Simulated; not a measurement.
`C#[C][Hf]([OH])([F])[F]` + `CC(F)Br` → `[OH][Hf]([F])([F])[Br]` + `C#CC(C)F`  (formal exchange of groups at the Hf–C bond)

Calculated with an electronic-structure code (gas phase, PBE0-D4/def2-TZVP geometries, no zero-point term in ΔE). CBS: MP2 limit from def2 TZ/QZ plus the TZ coupled-cluster correction, frozen cores. DFT in def2-TZVPP. B3LYP here is the variant with VWN-RPA as its local correlation; programs differ in this. HSE06 is defined as in plane-wave codes. def2 core potentials past Kr. For Br, Hf outer-core shells are correlated without core-valence functions, which leaves a few kJ/mol of doubt a bond. Scalar relativity is left out up to krypton. Each species was taken in one conformer, which may not be the lowest.

```
             level  ΔE (kJ/mol)  difference from CCSD(T)/CBS
            PBE-D4       -145.8                          4.1
         r2SCAN-D4       -151.9                         -2.0
          B3LYP-D4       -150.2                         -0.3
          HSE06-D4       -155.1                         -5.2
          BHLYP-D4       -160.3                        -10.4
           ωB97M-V       -151.6                         -1.7
            B2PLYP       -151.1                         -1.2
          PBE-QIDH       -158.5                         -8.6
               PBE       -146.0                          3.9
            r2SCAN       -151.9                         -2.0
             HSE06       -155.2                         -5.3
     CCSD/def2-SVP       -166.2                        -16.3
     HF/def2-QZVPP       -167.1                        -17.2
    MP2/def2-QZVPP       -152.6                         -2.7
SCS-MP2/def2-QZVPP       -149.8                          0.1
      HF/CBS(def2)       -167.2                        -17.3
       CCSD(T)/CBS       -149.9                            0
```

Largest T1 diagnostic among the species: 0.016.

From PBE to PBE0 (25 % exact exchange), in def2-TZVPP and without D4, ΔE moves by −9.4 kJ/mol. At CCSD(T), def2-SVP lies −13.1 kJ/mol from the extrapolated value and def2-TZVPP +3.2 kJ/mol. Leaving LDA and LC-ωPBE aside and taking each functional with its dispersion term where it has one, the values, not all of them listed here, spread over 19.6 kJ/mol, from BHLYP-D4 to BLYP-D4. LDA lies −10.4 kJ/mol from PBE without D4.

CCSD(T)/CBS has its own doubt, a few kJ/mol and more with outer-core shells, so smaller differences from it don't rank the levels.

Wall times of runs on species here (6 to 10 atoms): BLYP-D4/def2-TZVPP single point (4 runs), 2.2 to 3.1 s each; PBE0-D4/def2-TZVPP single point (4 runs), 2.8 to 3.9 s each; B3LYP-D4/def2-TZVPP single point (4 runs), 4.3 to 7 s each; CCSD(T)/def2-SVP single point (4 runs), 7 to 15 s each; MP2/def2-QZVPP single point (4 runs), 14 to 34 s each; CCSD(T)/def2-TZVPP single point (4 runs), 2.4 to 4.4 min each. They ran on 2 to 4 threads of Arm Neoverse V1 or Arm Neoverse V2 (where recorded). Some hosts were shared, so the times are rough. The program was a development build.
